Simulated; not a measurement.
The numbers below are computed, except where a source is named.
Polarisability of the palladium ion Pd+, [Kr] 4d9, at imaginary frequency. Level of theory: scalar-relativistic Kohn-Sham, exchange-only LDA, spin-polarised, spherical densities, finite nucleus; open shells are filled with parallel spins first (spin-orbit coupling, left out, can overturn this in heavy ions); Fermi nuclear charge, rms radius 4.5318 fm (a radial shooting solver on a logarithmic mesh with Libxc functionals). Response by self-consistent Sternheimer equations with the Hartree and adiabatic exchange-only LDA kernel, the relativistic mass of each level held fixed and spin-orbit coupling left out.

w (hartree),alpha1(iw) (bohr^3)
0.00266,13.14
0.0143,13.13
0.0360,13.05
0.0697,12.82
0.118,12.28
0.186,11.31
0.280,9.897
0.413,8.215
0.605,6.464
0.892,4.770
1.35,3.212
2.12,1.883
3.59,0.8933
6.94,0.3120
17.5,0.06996

Static values: alpha1 = 13.14 bohr^3 (1.947 angstrom^3; uncoupled 20.92). C6 = 81.39, triple-dipole C9 = 709.9 atomic units. One-pole (London) frequency 4 C6 / (3 alpha1^2) = 0.628 hartree, against 0.482 for minus the highest occupied eigenvalue.

Timing: the run behind this took 1.2 s on one thread (processor not recorded).
